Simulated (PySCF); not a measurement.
The PySCF input:
```python
from pyscf import gto, scf, dft

mol = gto.Mole()
mol.atom = '''
    C    -0.000000   -0.000000   -0.596862
    C     0.000000    0.000000    0.596862
    H     0.000000    0.000000    1.646575
    H    -0.000000   -0.000000   -1.646575
'''
mol.basis = '6-31g**'
mol.charge = 0
mol.spin = 0
mol.verbose = 4
mol.build()

mf = dft.RKS(mol)
mf.xc = 'x3lyp'
mf.kernel()
mf.analyze()
```

### Question
Estimate the total energy that X3LYP/6-31G** (PySCF) returns for this input.

### Answer
-77.286667 Ha

### Question
Give the HOMO energy at the level X3LYP/6-31G**.

### Answer
-7.78 eV

### Question
Predict the number of basis functions from X3LYP/6-31G**.

### Answer
38

### Question
Predict the dipole moment from X3LYP/6-31G**.

### Answer
0.00 D

### Question
Estimate the HOMO-LUMO gap that X3LYP/6-31G** returns for this input.

### Answer
9.37 eV

### Question
Give the nuclear repulsion energy at the level X3LYP/6-31G**.

### Answer
24.9994 Eh
